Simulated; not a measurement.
Start from `CCOB(F)Cl` and change one atom or group to get `CCOBCl`.

PBE0-D4/def2-TZVP geometries, multiplicity 1. Each molecule was computed in one conformer, which needn't be the lowest.

```
                                        property  `CCOB(F)Cl`
size of the dipole moment (B3LYP/def2-TZVPP) / D         2.58
            HOMO–LUMO gap (PBE0/def2-TZVPP) / eV         9.79
              LUMO energy (PBE0/def2-TZVPP) / eV         0.59
             HOMO–LUMO gap (PBE/def2-TZVPP) / eV         7.24
         HOMO–LUMO gap (ωB97M-V/def2-TZVPP) / eV        13.78
  zero-point energy (PBE0-D4/def2-TZVP) / kJ/mol        210.0
```

Task: What does the change do to each property? (An estimate is asked.)

Result: Computed: 
```tsv
property	`CCOBCl`	shift
size of the dipole moment (B3LYP/def2-TZVPP) / D	2.84	0.26
HOMO–LUMO gap (PBE0/def2-TZVPP) / eV	8.47	-1.32
LUMO energy (PBE0/def2-TZVPP) / eV	-0.26	-0.85
HOMO–LUMO gap (PBE/def2-TZVPP) / eV	6.05	-1.19
HOMO–LUMO gap (ωB97M-V/def2-TZVPP) / eV	12.70	-1.08
zero-point energy (PBE0-D4/def2-TZVP) / kJ/mol	224.3	14.3
```

With PBE0 the HOMO rises by 0.48 eV and the LUMO falls by 0.85 eV, so the gap narrows by about 1.33 eV. PBE moves the HOMO by 0.40 eV and ωB97M-V by 0.49 eV. Dipoles are sizes alone; their direction can turn.

B3LYP here is the variant with VWN-RPA as its local correlation; programs differ in this.

Positive LUMOs are unbound, so they and the gaps depend on the basis.

Wall times of runs on species here (11 atoms): PBE0-D4/def2-TZVPP single point (2 runs), 1.4 to 2.8 s each; B97M-V/def2-TZVPP single point (2 runs), 3.2 to 7 s each; wB97M-V/def2-TZVPP single point (2 runs), 4.2 to 9 s each; PBE0-D4/def2-TZVP relaxation (2 runs), 17 to 32 s each; PBE0-D4/def2-TZVP vibrational analysis (2 runs), 70 s to 2.6 min each. They ran on 4 threads of AMD EPYC 7B13 or Intel Xeon Platinum 8581C. The hosts were shared, and the program was a development build.
